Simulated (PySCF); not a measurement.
Isomers of [C6H12N3]+.

All values: PBE0/pcSseg-1 (PySCF) at GFN2-xTB geometries, gas phase, one conformer each.

Question: Rank by LUMO energy, highest first.
A. `Cc1c(C)[n+](C)nn1C`
B. `[CH3:1][CH:2]([CH3:3])[n+:4]1[cH:5][cH:6][n:7]([CH3:8])[n:9]1` (charge +1) with C1–C2–N4–C5 61°
C. `[CH3:1][CH2:2][n:3]1[cH:4][c:5]([CH3:6])[n+:7]([CH3:8])[n:9]1` (charge +1) with C1–C2–N3–C4 81°

Answer: A (-5.40 eV), C (-5.55 eV), B (-5.67 eV).

All values together:

```tsv
SMILES	HOMO (eV)	LUMO (eV)	lowest IAO charge (e)	highest IAO charge (e)	lowest Hirshfeld charge (e)	highest Hirshfeld charge (e)
CC(C)[n+]1ccn(C)n1	-13.16	-5.67	-0.430 (C)	+0.219 (H)	-0.106 (C)	+0.110 (H)
Cc1c(C)[n+](C)nn1C	-12.14	-5.40	-0.444 (C)	+0.207 (H)	-0.095 (C)	+0.090 (N)
CCn1n[n+](C)cc1C	-12.62	-5.57	-0.444 (C)	+0.212 (H)	-0.104 (C)	+0.103 (H)
CCn1cc(C)[n+](C)n1	-12.59	-5.55	-0.446 (C)	+0.211 (H)	-0.103 (C)	+0.103 (H)
```

Conformers: `[CH3:1][CH:2]([CH3:3])[n+:4]1[cH:5][cH:6][n:7]([CH3:8])[n:9]1` (charge +1) with C1–C2–N4–C5 61°; `[CH3:1][CH2:2][n:3]1[n:4][n+:5]([CH3:6])[cH:7][c:8]1[CH3:9]` (charge +1) with C1–C2–N3–N4 92°; `[CH3:1][CH2:2][n:3]1[cH:4][c:5]([CH3:6])[n+:7]([CH3:8])[n:9]1` (charge +1) with C1–C2–N3–C4 81°.

Run times: 4 timed runs behind this (PBE0/pcSseg-1 NMR shielding; inputs of 21 atoms) took 50 s to 2.7 min of wall time each, on one thread of Intel Xeon Platinum 8488C (where recorded). Some hosts were shared with other jobs.
